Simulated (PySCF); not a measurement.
Simulated 1H ENDOR lines of a doublet radical (isotropic, first order, 3360.0 mT).

Class means under 0.5 MHz are left out. Line positions in MHz: 113.02, 121.68, 122.55, 137.56, 148.56, 163.57, 164.44, 173.10.

Task: What is the proton Larmor frequency at this field?

Result: νH = 5.58569 × 7.62259 MHz/T × 3.3600 T = 143.06 MHz.

Task: Pair the lines and read off the couplings.

Result: For S = 1/2 in fast tumbling each set of equivalent nuclei gives two lines, ν± = |νn ± a/2| to first order, with νn = g_N μN B/h and μN/h = 7.62259 MHz/T. A pair with |a| < 2νn is centred on νn and split by |a|; one with |a| > 2νn is centred on |a|/2 and split by 2νn.

| lower line | upper line | centred on | \|a\| (MHz) |
| --- | --- | --- | --- |
| 113.02 | 173.10 | νn | 60.09 |
| 121.68 | 164.44 | νn | 42.75 |
| 122.55 | 163.57 | νn | 41.03 |
| 137.56 | 148.56 | νn | 11.00 |

Species: C₅H₇O₂S (doublet state).
Numbering: `[CH3:1][C:2]1=[CH:3][S:4](=[O:5])(=[O:6])[CH2:7][CH:8]1` (hydrogens: H9, H10, H11 on C1; H12 on C3; H13, H14 on C7; H15 on C8)

Task: This is the radical. Which protons give which coupling, and how does each split the EPR lines?

Result: 60.1 MHz (computed sign +): H13/H14, 2 bonds from C8, a 1:2:1 triplet of 2.144 mT; 42.8 MHz (computed sign −): H15, 1 bond from C8, a 1:1 doublet of 1.526 mT; 41.0 MHz (computed sign −): H12, 1 bond from C3, a 1:1 doublet of 1.464 mT; 11.0 MHz (computed sign −): H9/H10/H11, 3 bonds from C3, a 1:3:3:1 quartet of 0.392 mT. To first order the positions of ENDOR lines don't depend on how many nuclei share a coupling. Main spin sites, with 60 % or more of the largest population: C3, C8; positions count bonds from the nearest.

Computed with PySCF 2.14.0, UKS B3LYP, pcH-1 on C H O S, non-relativistic, mean-field spin-orbit, GIAO. Isolated species at its GFN2-xTB geometry, gas phase. Couplings are sensitive to structure, and on GFN2-xTB geometries they can be far from those on DFT ones. The SCF solution wasn't tested for stability. ⟨S²⟩ is 0.774 where a pure state has 0.75.

Nuclei that the bonding pattern makes equivalent are averaged, as if the motion that swaps them (rotation, inversion, ring flip) were fast. The three 1H nuclei of mean -11.0 MHz run from -19.1 to -3.6 MHz in the frozen geometry.

Largest spin populations (Mulliken): C8 (+0.67), C3 (+0.61) and C2 (-0.24). The positive populations add up to 1.39 and the negative ones to -0.39, together 2S = 1. The angles at C8 add up to 360.0°, so it is planar; its axial dipolar tensor and the negative coupling of its proton fit spin in a p orbital normal to that plane.

Run time: the PySCF run behind this (15 atoms in its input) needed 1.7 min of wall time on one thread of Arm Neoverse V1, with a peak memory of 0.97 GiB. The host was shared with other jobs, which can slow a run.
